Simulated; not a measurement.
A made-up structure of C$_{2}$H$_{3}$OSi (charge -1), singlet:

```xyz
7
angstrom
C -0.1670 0.8349 -0.2558
O -0.7803 -0.4312 -0.2337
C -0.0059 -1.3812 0.3040
Si 0.9797 -2.5191 0.9726
H 1.7197 -3.3649 1.8405
H 0.0851 1.1559 0.7637
H -0.8727 1.5403 -0.7091
```

It is relaxed with PBE-D4/def2-SVPD and then PBE0-D4/def2-TZVPD. Atoms count as bonded within 1.22 times the sum of their covalent radii (H–H: 0.88 Å). The end point is not checked to be a true minimum.

(1) Does its bonding change? (Judge from chemistry; the calculation decides.)

## Answers

(1) Computed: No: no bond forms or breaks.

Where it ends: The first stage lowers the energy by 2.20 eV in 11 steps. It ends as C₂H₃OSi ([CH2][O][C][SiH]), total charge -1:
C1  (-0.251, 0.874, -0.286)
O2  (-0.480, -0.555, -0.219)
C3  (0.259, -1.426, 0.242)
Si4  (1.427, -2.651, 0.569)
H5  (0.877, -2.846, 1.988)
H6  (0.381, 1.137, 0.570)
H7  (-1.254, 1.302, -0.183)
(Å)

Labels in which every atom is bracketed show which atoms are joined, not bond orders.

For scale, one of the runs: PBE0-D4/def2-TZVPD relaxation, 184 basis functions, launched by `dft run in.yaml --threads 2 --pin off --events-out ev --progress --plain --max-ram 4352MiB`. The run took about 58 s on 2 CPU threads of an Arm Neoverse V1 (shared host).
